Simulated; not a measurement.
Values are calculated unless marked as measured or tabulated.
Question: These are the eigenvalues of the occupied orbitals of an atom or ion with whole-number occupations (eV). Level of theory: scalar-relativistic Kohn-Sham, BLYP, spin-polarised, spherical densities, finite nucleus; Fermi nuclear charge, rms radius of each element as measured or else 0.836 A^(1/3) + 0.57 fm (a radial shooting solver on a logarithmic mesh with Libxc functionals).

| orbital | eigenvalue |
|---|---|
| 1s up | -182941.8 |
| 1s down | -182941.7 |
| 2s up | -36911.18 |
| 2s down | -36911.09 |
| 2p up | -28101.15 |
| 2p down | -28101.04 |
| 3s up | -9842.687 |
| 3s down | -9842.616 |
| 3p up | -7485.591 |
| 3p down | -7485.519 |
| 3d up | -5996.301 |
| 3d down | -5996.219 |
| 4s up | -2782.086 |
| 4s down | -2781.970 |
| 4p up | -2018.785 |
| 4p down | -2018.669 |
| 4d up | -1451.870 |
| 4d down | -1451.743 |
| 4f up | -917.3424 |
| 4f down | -917.2219 |
| 5s up | -709.6036 |
| 5s down | -709.3607 |
| 5p up | -457.0346 |
| 5p down | -456.8129 |
| 5d up | -252.7023 |
| 5d down | -252.4340 |
| 6s up | -127.8246 |
| 6s down | -126.8453 |
| 5f up | -65.4637 |
| 5f down | -64.9692 |
| 6p up | -61.9442 |
| 6p down | -60.6320 |
| 7s up | -14.0452 |
| 6d up | -13.3854 |
| 6d down | -12.0547 |
| 7d up | -0.6426 |

Which element is it, and in what charge state? The configuration may be excited. Open shells, if any, are filled with parallel spins first.

Answer: Z = 110, darmstadtium, charge 0: Ds in [Hg] 5f14 6p5 6d9 7s1 7d1. The list shows which subshells hold electrons but not how many an open one holds; the 1s level, -6723 hartree, gives Z - s = 116.0 by -(Z - s)^2/2, which with screening and relativity narrows Z to a few neighbours, and the depths of the outer levels then fix element, charge and occupations together.

The run behind this took 0.48 s on one thread (processor not recorded).
